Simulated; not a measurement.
Results of a calculation; reference values are marked as such.
Species: Lr I. Configuration: [Rn] 5f14 7s2 7p1 (the NIST ground configuration).

Code: a radial shooting solver on a logarithmic mesh with Libxc functionals. Model: scalar-relativistic Kohn-Sham, PBEsol, spin-unpolarised, spherical densities, point nucleus.

Energy parts (eV):
total: -1021531.77
kinetic: 1279852.95
electron-nucleus: -2658856.12
Hartree: 373095.59
exchange-correlation: -15624.20

Orbitals (lengths in bohr, moments of r in powers of bohr):
1s: occ. 2; eigenvalue (eV) -154305.1; <r> 0.01138
2s: occ. 2; eigenvalue (eV) -30193.39; <r> 0.04777
2p: occ. 6; eigenvalue (eV) -23826.22; <r> 0.04634
3s: occ. 2; eigenvalue (eV) -7887.325; <r> 0.1238
3p: occ. 6; eigenvalue (eV) -6166.580; <r> 0.1312
3d: occ. 10; eigenvalue (eV) -4949.051; <r> 0.1202
4s: occ. 2; eigenvalue (eV) -2137.474; <r> 0.2654
4p: occ. 6; eigenvalue (eV) -1579.395; <r> 0.2918
4d: occ. 10; eigenvalue (eV) -1115.450; <r> 0.3013
4f: occ. 14; eigenvalue (eV) -655.2882; <r> 0.2898
5s: occ. 2; eigenvalue (eV) -502.3272; <r> 0.5341
5p: occ. 6; eigenvalue (eV) -321.7847; <r> 0.6104
5d: occ. 10; eigenvalue (eV) -160.5297; <r> 0.7021
6s: occ. 2; eigenvalue (eV) -73.7910; <r> 1.170
6p: occ. 6; eigenvalue (eV) -32.4252; <r> 1.502
5f: occ. 14; eigenvalue (eV) -14.3421; <r> 0.9904
7s: occ. 2; eigenvalue (eV) -6.6083; <r> 3.320
6d: occ. 0; eigenvalue (eV) -2.9958; <r> 2.875
7p: occ. 1; eigenvalue (eV) -1.8972; <r> 5.171

The highest occupied level is 7p at -1.897 eV. The configuration is held as typed, so some empty levels lie below it. For comparison, the ionisation energy in NIST's Atomic Spectra Database is 4.96 eV (measured). In exact Kohn-Sham theory the highest level is minus the ionisation energy, but local and semilocal functionals leave it too shallow, through self-interaction and a potential that decays too fast; potentials with the right tail come closer. The density falls to 0.001 e/bohr^3 at r = 5.27 bohr. Summed over all electrons, <r^2> = 103.1 bohr^2, which gives a Langevin (diamagnetic) susceptibility term of -81.6 x 10^-6 cm^3/mol.

Beside tabulated values, note that spin-unpolarised runs miss the spin-polarisation part of the exchange energy of open shells, and scalar-relativistic runs lack spin-orbit coupling.

Cost: the run behind this needed 0.3 s on one thread (processor not recorded).
